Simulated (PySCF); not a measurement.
Ligand exchange on a metal centre used in film growth or etching (Zn N(CH3)2-H). Gas-phase values, no solvent. One relaxed conformer stands for each flexible species; it need not be the lowest.

The charge on the central atom (Mulliken) from two functionals at the same geometries (PBE-D3(BJ)/def2-SVP), both in PySCF: PBE-D3(BJ)/def2-TZVP and TPSSh-D3(BJ)/def2-TZVP. 

| species | PBE-D3(BJ)/def2-TZVP (e) |
|---|---|
| 0 of 2 N(CH3)2 replaced by H ([Zn(N(CH3)2)2]) | 0.04 |
| 1 of 2 N(CH3)2 replaced by H | 0.04 |
| 2 of 2 N(CH3)2 replaced by H ([Zn(H)2]) | 0.06 |

**Question.** What does TPSSh-D3(BJ)/def2-TZVP give for each?

**Answer.** 
- 0 of 2 N(CH3)2 replaced by H ([Zn(N(CH3)2)2]): 0.15
- 1 of 2 N(CH3)2 replaced by H: 0.13
- 2 of 2 N(CH3)2 replaced by H ([Zn(H)2]): 0.11
Over these rows, drawn at random from the members with no instability flagged (it was tested for open shells, ions and some series alone), PBE minus TPSSh-D3(BJ): mean -0.08 e, from -0.11 e to -0.04 e.
